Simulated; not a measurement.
Reactions of C$_{2}$H$_{8}$GeSi, SMILES `C=C[SiH2][GeH3]`.

Calculated with an electronic-structure code (gas phase, PBE0-D4/def2-TZVP geometries, no zero-point term in ΔE). CCSD(T)/CBS is the MP2 limit (def2-TZVPP, def2-QZVPP) plus CCSD(T) − MP2 in def2-TZVPP, frozen cores. This one scheme is used for every species, atoms too. DFT in def2-TZVPP. B3LYP here is the variant with VWN-RPA as its local correlation; programs differ in this. Open shells (•) are unrestricted, without spin–orbit coupling. Spin–orbit coupling would lower the free atoms: a little for C, Si; clearly for Ge. For Ge outer-core shells are correlated without core-valence functions, so the limit isn't a true one: a few kJ/mol of doubt a bond, and 10 to 20 or more in all where bonds break to atoms. Scalar relativity is left out up to krypton. One conformer a species, not always the lowest.

| reaction | HF/CBS(def2) (kJ/mol) | MP2/CBS(def2) (kJ/mol) | B3LYP-D4 (kJ/mol) | CCSD/CBS(def2) (kJ/mol) |
| --- | --- | --- | --- | --- |
| `C=C[SiH2][GeH3]` + `C[SiH2]C#N` → `C[SiH]([GeH3])C#N` + `C=C[SiH3]` | 3 | 1 | 1 | 2 |
| `C=C[SiH2][GeH3]` + NH₃ → `C=C[SiH2]N` + GeH₄ | -51 | -32 | -31 | -31 |
| `C=C[SiH2][GeH3]` → `C[SiH]1[CH2][GeH2]1` | 31 | -26 | 3 | -8 |
| `C=C[SiH2][GeH3]` + H–F → `F[SiH2][GeH3]` + ethylene | -149 | -114 | -122 | -121 |
| `C=C[SiH2][GeH3]` + `C1=CC1` → `[GeH3][C]1=CC1` + `C=C[SiH3]` | -3 | 3 | 11 | 8 |
| `C=C[SiH2][GeH3]` + `BN` → `BN[SiH2]C=C` + GeH₄ | -47 | -31 | -26 | -30 |
| `C=C[SiH2][GeH3]` + CH₃OH → `CO[SiH2][GeH3]` + ethylene | -96 | -81 | -84 | -83 |
| `C=C[SiH2][GeH3]` → `C=[CH][GeH3]` + `[SiH2]` | 240 | 283 | 265 | 261 |
| `C=C[SiH2][GeH3]` → 2 C• + Ge• + 8 H• + Si• | 3030 | 4018 | 4017 | 3980 |
| `C=C[SiH2][GeH3]` + NH₃ → `N[SiH2][GeH3]` + ethylene | -51 | -36 | -38 | -40 |

(1) Give the CCSD(T)/CBS values in the same order. (Best estimate.)

Largest T1 diagnostic: 0.014, for `[SiH2]`.

Answers

(1) The program gave: 1, -29, -11, -117, 8, -28, -81, 266, 4027, -37 kJ/mol.

Wall-clock times of runs on species here (2 to 13 atoms): PBE0-D4/def2-TZVPP single point (20 runs), 0.15 to 6.5 s each on 2 to 4 threads; CCSD(T)/def2-QZVPP single point (7 runs), 0.75 to 87 s each on 2 threads, plus one NVIDIA H100 GPU for one of the runs; MP2/def2-QZVPP single point (12 runs), 12 to 51 s each on 2 to 4 threads; PBE0-D4/def2-TZVP vibrational analysis (17 runs), 0.9 s to 5.5 min each on 2 to 4 threads. They ran on various AMD EPYC and Arm Neoverse processors (where recorded). Some hosts and some GPUs were shared, and the program was a development build.
